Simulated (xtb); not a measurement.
CH₉NOSi₃, SMILES [C@H]1([SiH3])N[SiH2]O[SiH2]1. All values are semi-empirical tight-binding results from xtb (GFN2-xTB unless named), good for trends rather than for accurate numbers. Coordinates come from a GFN2-xTB optimisation. The structure was generated by enumeration; whether it is a known compound was not checked. The values are those of a single conformer.

Optimised geometry:

Bond lengths (Å): Si1–C2 1.905, Si1–H7 1.471, Si1–H8 1.463, Si1–H9 1.465, C2–N3 1.463, C2–Si6 1.918, C2–H10 1.099, N3–Si4 1.709, N3–H11 1.006, Si4–O5 1.643, Si4–H12 1.458, Si4–H13 1.461, O5–Si6 1.623, Si6–H14 1.461, Si6–H15 1.458. Bond angles (°): C2–Si1–H7 108.6, C2–Si1–H8 110.5, C2–Si1–H9 109.1, H7–Si1–H8 108.4, H7–Si1–H9 109.3, H8–Si1–H9 110.9, Si1–C2–N3 110.7, Si1–C2–Si6 115.2, Si1–C2–H10 108.5, N3–C2–Si6 104.3, N3–C2–H10 108.1, Si6–C2–H10 109.8, C2–N3–Si4 118.7, C2–N3–H11 114.8, Si4–N3–H11 124.4, N3–Si4–O5 98.6, N3–Si4–H12 111.7, N3–Si4–H13 116.7, O5–Si4–H12 107.5, O5–Si4–H13 105.4, H12–Si4–H13 115.0, Si4–O5–Si6 118.4, C2–Si6–O5 98.5, C2–Si6–H14 113.1, C2–Si6–H15 114.0, O5–Si6–H14 108.2, O5–Si6–H15 107.1, H14–Si6–H15 114.3.

```
Item                                               Value
-----------------------------------------  -------------
orbital gap                                      4.38 eV
dipole moment                                     1.51 D
zero-point energy                          59.1 kcal/mol
G − E(el) at 298.15 K (modified RRHO)      37.8 kcal/mol
static polarisability (D4 model)             108.2 bohr³
solvation energy, GFN2-xTB/ALPB(water)      0.8 kcal/mol
solvation energy, GFN2-xTB/ALPB(methanol)  -2.9 kcal/mol
```

Problem. Give the atomic charges and the Wiberg bond orders between heavy atoms. (An estimate is asked for; the answer gives what the named calculation found.)

Solution. charges (e) Si1 0.45, C2 -0.16, N3 -0.35, Si4 0.55, O5 -0.48, Si6 0.55, H7 -0.10, H8 -0.10, H9 -0.11, H10 0.00, H11 0.13, H12 -0.09, H13 -0.09, H14 -0.09, H15 -0.10. Bond orders Si1–C2 0.89, C2–N3 1.03, N3–Si4 1.18, Si4–O5 0.97, C2–Si6 0.87, O5–Si6 1.12.
